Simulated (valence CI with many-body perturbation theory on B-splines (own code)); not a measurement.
# From CI to CI+MBPT in Rg105+

Computed by configuration interaction combined with many-body perturbation theory (CI+MBPT): four valence electrons over a frozen Dirac-Fock core [He], a basis of 11 s, 11 p, 9 d, 7 f, 5 g, 2 h, 1 i functions for each j, with the one-electron correlation potential Σ1, the two-electron term Σ2, the three-electron term Σ3, Breit, model QED; selected CI, second order for the rest (own B-spline code, finite nucleus).

No measured spectrum was set against this ion. As an estimate, large intervals hold to a few tenths of a per cent, small ones and those within an open d or f shell to about a per cent. Among the levels kept, up to 260 cm⁻¹ of a level comes from second order outside the variational space, and about a tenth of that is noise between levels of different J, which matters for small intervals. The start configuration was taken from a lighter ion of the sequence.

Each rung adds one term. CI alone is the Dirac-Coulomb CI over the frozen core; QED comes last and gives the full result, which names the levels. Energies are above (2s^2 2p1/2^2) J=0 on the same rung, in eV.

Levels are named by their leading jj configuration (3d3/2^4 stands for four electrons in 3d with j = 3/2), which in mixed levels can hold well under half, so a name can repeat and another be missing. Letters in brackets count levels of one name in rising energy.

```tsv
Level	CI alone	Σ1	Σ2	Σ3	Breit	QED	Full
(2s^2 2p1/2 2p3/2) J=1	10812	+1.0	+0.1	-0.3	-143.3	-4.8	10665
(2s^2 2p1/2 2p3/2) J=2	10850	+1.0	+0.1	-0.3	-172.2	-4.8	10674
(2s 2p1/2^2 2p3/2) J=2	11365	0.0	-0.7	-0.4	-68.2	-82.9	11213
(2s 2p1/2^2 2p3/2) J=1	11512	0.0	-0.8	-0.6	-50.8	-83.0	11377
(2s^2 2p3/2^2) J=2	21754	+2.0	+0.1	-0.5	-279.0	-10.9	21465
(2s^2 2p3/2^2) J=0	21840	+2.0	+0.2	-0.6	-245.9	-11.0	21584
(2s 2p1/2 2p3/2^2) J=2 [a]	22146	+1.0	-0.2	-0.5	-196.4	-88.1	21862
(2s 2p1/2 2p3/2^2) J=3	22235	+1.0	-0.3	-0.6	-249.1	-88.1	21898
(2s 2p1/2 2p3/2^2) J=0	22308	+1.0	-0.2	-0.6	-164.6	-88.3	22055
(2s 2p1/2 2p3/2^2) J=2 [b]	22392	+1.0	-0.5	-0.7	-215.7	-88.3	22088
(2s 2p1/2 2p3/2^2) J=1 [a]	22371	+1.0	-0.6	-0.7	-191.5	-88.3	22091
(2s 2p1/2 2p3/2^2) J=1 [b]	22376	+1.0	-0.4	-0.7	-192.8	-88.2	22095
(2p1/2^2 2p3/2^2) J=2	22946	0.0	-1.3	-0.8	-108.3	-165.3	22670
(2p1/2^2 2p3/2^2) J=0	23033	0.0	-1.3	-0.8	-75.2	-165.3	22790
(2s^2 2p1/2 3s) J=0	29863	+1.2	+0.4	-0.5	-171.0	+5.1	29698
(2s^2 2p1/2 3s) J=1	29872	+1.2	+0.3	-0.5	-179.0	+5.3	29699
(2s^2 2p1/2 3p1/2) J=1	30015	+1.0	+0.3	-0.5	-156.8	-18.2	29841
(2s^2 2p1/2 3p1/2) J=0	30118	+1.0	0.0	-0.5	-139.2	-19.0	29961
(2s 2p1/2^2 3s) J=1	30368	+0.2	-0.4	-0.6	-76.5	-73.0	30217
(2s 2p1/2^2 3s) J=0	30449	+0.2	-0.3	-0.6	-68.9	-72.6	30307
(2s 2p1/2^2 3p1/2) J=1	30534	0.0	-0.6	-0.6	-53.7	-96.5	30383
(2s 2p1/2^2 3p1/2) J=0	30529	0.0	-0.5	-0.6	-39.6	-96.3	30392
(2s 2p3/2^3) J=2	33203	+2.1	-0.2	-0.7	-321.4	-93.5	32789
(2s 2p3/2^3) J=1	33350	+2.1	-0.4	-0.8	-304.3	-93.6	32953
(2s^2 2p1/2 3p3/2) J=2	33250	+1.2	+0.2	-0.5	-191.9	-18.0	33041
(2s^2 2p1/2 3p3/2) J=1	33245	+1.2	+0.2	-0.5	-183.2	-18.0	33045
(2s^2 2p1/2 3d3/2) J=2	33360	+1.3	+0.2	-0.5	-189.4	-22.7	33149
(2s^2 2p1/2 3d3/2) J=1	33391	+1.3	+0.2	-0.5	-194.3	-22.8	33175
(2p1/2 2p3/2^3) J=1	33824	+1.1	-0.8	-0.8	-227.5	-172.2	33423
(2p1/2 2p3/2^3) J=2	33861	+1.1	-0.7	-0.8	-256.3	-172.2	33432
(2s 2p1/2^2 3p3/2) J=2	33747	+0.2	-0.5	-0.6	-87.6	-96.1	33563
```

The middle columns are the shifts that each term adds.

(1) How does the ionisation energy move along the ladder, and which term matters most?

Results:

(1) CI alone 51351, + Σ1 51353, + Σ2 51353, + Σ3 51352, + Breit 51151, + QED 51129 eV. The largest step is Breit, -201 eV.

Run time: the run behind this took 2.5 min (wall time) on one thread of Intel Xeon Platinum 8488C (Sapphire Rapids). The host was shared with other jobs, which can slow a run.
